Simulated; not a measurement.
Reactions of C2H7BFNS, SMILES `CN(C)B(F)S`.

Program: an electronic-structure code. Geometries: PBE0-D4/def2-TZVP. ΔE: electronic, gas phase. CBS: MP2 limit from def2 TZ/QZ plus the TZ coupled-cluster correction, frozen cores. This one scheme is used for every species, atoms too. Functionals use def2-TZVPP. No spin–orbit coupling; open shells (•) take unrestricted orbitals. Spin–orbit coupling would lower the free atoms: a little for B, C, F, S. def2 core potentials past Kr. Bonds to I are less sure, by a few kJ/mol each and by 10 to 20 or more in all where they break to atoms, as the def2 sets lack core-valence functions. Each species was taken in one conformer, which may not be the lowest.

| reaction | CCSD/CBS(def2) (kcal/mol) | B2PLYP (kcal/mol) | PBE-D4 (kcal/mol) | PBE0-D4 (kcal/mol) |
| --- | --- | --- | --- | --- |
| `CN(C)B(F)S` + `O=CO[SiH3]` → `FB(S)O[SiH3]` + `CN(C)C=O` | -11.4 | -12.4 | -11.9 | -12.2 |
| `CN(C)B(F)S` + `CC(N)N` → `CNC(C)N` + `CNB(F)S` | 1.7 | 1.4 | 1.6 | 1.5 |
| `CN(C)B(F)S` + H₂O → `CN(C)B(O)F` + H₂S | -11.9 | -12.8 | -9.8 | -10.7 |
| `CN(C)B(F)S` → `F[B]S`• + `C[N]C`• | 125.5 | 122.0 | 120.8 | 122.3 |
| `CN(C)B(F)S` + `C=C(N)I` → `C=C(I)NC` + `CNB(F)S` | -0.5 | -0.9 | -0.5 | -0.6 |
| `CN(C)B(F)S` → B• + 2 C• + F• + 7 H• + N• + S• | 1199.0 | 1208.4 | 1249.0 | 1226.9 |
| `CN(C)B(F)S` + H₂S → `FB(S)S` + dimethylamine | 15.2 | 14.1 | 12.5 | 13.6 |
| `CN(C)B(F)S` + CH₃OH → `COB(F)S` + dimethylamine | -2.5 | -3.5 | -1.8 | -1.9 |
| `CN(C)B(F)S` + NH₃ → `NB(F)S` + dimethylamine | 3.3 | 2.4 | 3.2 | 3.0 |
| `CN(C)B(F)S` + `NB(O)Cl` → `CN(C)B(O)F` + `NB(S)Cl` | 2.9 | 3.1 | 3.2 | 3.1 |

Question: Give the CCSD(T)/CBS values in the same order. (Best estimate.)

Answer: The calculation gave: -11.2, 2.0, -10.9, 127.7, -0.3, 1216.9, 15.1, -2.0, 4.1, 3.0 kcal/mol.

Largest T1 diagnostic: 0.017, for `F[B]S`•.

Wall times of runs on species here (3 to 15 atoms): PBE-D4/def2-TZVPP single point (22 runs), 0.2 to 15 s each on 2 to 4 threads, plus one NVIDIA H100 GPU for 2 of the runs; PBE0-D4/def2-TZVP vibrational analysis (17 runs), 0.8 s to 4.3 min each on 2 to 4 threads, plus one NVIDIA H100 GPU for one of the runs. They ran on various AMD EPYC, Arm Neoverse and Intel Xeon processors (where recorded). Some hosts and some GPUs were shared with other jobs. The program was a development build.
